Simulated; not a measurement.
A set of 12 reactions (substitution), with CCSD(T)/CBS values in kJ/mol:

```csv
reaction,ΔE
`CO[SiH](F)OC` + `N1[SiH2][AsH]1` → `C[As]1N[SiH2]1` + `CO[SiH](O)F`,-73.3
`CBC(C)F` + `CCSS` → `CCSSC` + `BC(C)F`,54.2
`N[SiH2]C[SeH]` + CH₃OH → `COC[SeH]` + `N[SiH3]`,78.5
`C=CCOC(C)=O` + `OCF` → `C=CCOCF` + `CC(=O)O`,0.2
`C=C/C=C\F` + `CCS` → `C=CSCC` + `C=CF`,17.8
`C[C](=O)[SnH3]` + `BNCC` → `BN(C)CC` + `O=[CH][SnH3]`,66.1
`[CH3][SbH][CH2]N` + H₂S → `[CH3][SbH][CH2]S` + NH₃,-37.3
`CSC=N` + `[SH][SnH3]` → `N=C[S][SnH3]` + CH₃SH,21.6
`CSCS` + NH₃ → `CSCN` + H₂S,20.4
`CSP` + `[OH][Ga]([Cl])[Cl]` → `C[O][Ga]([Cl])[Cl]` + `PS`,51.8
`C#CNC` + `CC[SeH]` → `CC[Se]C` + `C#CN`,-28.8
`CO[SiH](F)OC` + `[CH3][Nb](=[NH])([NH2])[F]` → `C[N]=[Nb]([CH3])([NH2])[F]` + `CO[SiH](O)F`,-46.0
```

Computed with an electronic-structure code on PBE0-D4/def2-TZVP structures; ΔE is electronic, products minus reactants. CCSD(T)/CBS adds triple-zeta CCSD(T) − MP2 to the extrapolated MP2 energy (def2 sets, frozen cores). This one scheme is used for every species. Functionals use def2-TZVPP. B3LYP here is the variant with VWN-RPA as its local correlation; programs differ in this. def2 core potentials past Kr. For As, Ga, Nb, Sb, Se, Sn outer-core shells are correlated without core-valence functions, which leaves a few kJ/mol of doubt a bond. Scalar relativity is left out up to krypton. One conformer a species, not always the lowest.

Q: Give the mean, mean absolute and largest difference (level minus CCSD(T)/CBS, kJ/mol) for: r2SCAN-D4, PBE0-D4, ωB97M-V, B2PLYP, PBE, B3LYP, MP2/def2-TZVPP, SCS-MP2/def2-TZVPP, CCSD(T)/def2-TZVPP, HF/def2-QZVPP, MP2/def2-QZVPP, SCS-MP2/def2-QZVPP, HF/CBS(def2), MP2/CBS(def2). (Estimate.)

A: the program gave:
| level | mean | mean absolute | largest |
| --- | --- | --- | --- |
| r2SCAN-D4 | 0.8 | 3.4 | -8.9 |
| PBE0-D4 | 0.6 | 2.3 | 4.5 |
| ωB97M-V | 0.9 | 3.0 | 6.9 |
| B2PLYP | 0.0 | 3.5 | -9.5 |
| PBE | 0.0 | 4.3 | -13.3 |
| B3LYP | 1.0 | 6.7 | -15.1 |
| MP2/def2-TZVPP | -1.6 | 3.1 | -12.4 |
| SCS-MP2/def2-TZVPP | -1.3 | 2.0 | -5.8 |
| CCSD(T)/def2-TZVPP | -0.4 | 2.3 | -4.9 |
| HF/def2-QZVPP | 2.8 | 9.9 | 18.9 |
| MP2/def2-QZVPP | -1.3 | 4.4 | -12.4 |
| SCS-MP2/def2-QZVPP | -1.0 | 1.4 | -5.9 |
| HF/CBS(def2) | 2.8 | 9.9 | 19.0 |
| MP2/CBS(def2) | -1.2 | 5.4 | -12.9 |

The largest T1 diagnostic in the set is 0.020, for `[CH3][Nb](=[NH])([NH2])[F]` (customary mark 0.02).

CCSD(T)/CBS is a level of theory with its own doubt, and the functionals carry their triple-zeta basis error, so these figures describe this set and don't rank the functionals.

Wall-clock times of runs on species here (3 to 15 atoms): PBE0-D4/def2-TZVPP single point (44 runs), 0.25 to 20 s each on 2 to 4 threads, plus one NVIDIA H100 GPU for 4 of the runs; wB97M-V/def2-TZVPP single point (44 runs), 0.7 to 30 s each on 2 to 4 threads, plus one NVIDIA H100 GPU for 4 of the runs; PBE0-D4/def2-TZVP relaxation (44 runs), 0.6 s to 4.8 min each on 2 to 4 threads, plus one NVIDIA H100 GPU for 4 of the runs; PBE0-D4/def2-TZVP vibrational analysis (32 runs), 2.9 s to 17 min each on 2 to 4 threads, plus one NVIDIA H100 GPU for one of the runs. They ran on various AMD EPYC, Arm Neoverse and Intel Xeon processors (where recorded). Some hosts and some GPUs were shared, and the program was a development build.
